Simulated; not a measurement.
Consider the redistribution: `F[SiH2][TeH]` + `[CH3][In]([NH2])[O][SiH3]` → `F[SiH2]O[SiH3]` + `[CH3][In]([NH2])[TeH]`.

Program: an electronic-structure code. Geometries: PBE0-D4/def2-TZVP. ΔE: electronic, gas phase. CBS: MP2 limit from def2 TZ/QZ plus the TZ coupled-cluster correction, frozen cores. DFT in def2-TZVPP. HSE06 is defined as in plane-wave codes. def2 core potentials past Kr. For In, Te outer-core shells are correlated without core-valence functions, which leaves a few kJ/mol of doubt a bond. One conformer a species, not always the lowest.

```tsv
level	ΔE (kJ/mol)
HSE06-D4	-137.6
HSE06	-138.1
MP2/def2-SVP	-141.6
MP2/CBS(def2)	-145.0
```

Question: What does CCSD(T)/CBS give? (An estimate is asked.)

Answer: the program gave: -141.0 kJ/mol. The listed levels differ from it by 3.4, 2.9, -0.6, -4.0 kJ/mol.

Largest T1 diagnostic among the species: 0.014.

In def2-TZVPP, CCSD(T) changes the Hartree–Fock value by +26.2 kJ/mol (the triples alone add +4.4 kJ/mol) and MP2 changes it by +22.2 kJ/mol. From r2SCAN to r2SCAN0 (25 % exact exchange), in def2-TZVPP and without D4, ΔE moves by −8.7 kJ/mol.

CCSD(T)/CBS has its own doubt, a few kJ/mol and more with outer-core shells, so smaller differences from it don't rank the levels.

Wall times of runs on species here: PBE0-D4/def2-TZVP vibrational analysis (4 runs), 55 s to 2.3 min each. They ran on 2 threads of AMD EPYC 7R13 or Arm Neoverse V2 (where recorded), plus one NVIDIA H100 GPU for 2 of the runs. Some shared hosts and GPUs; development build.
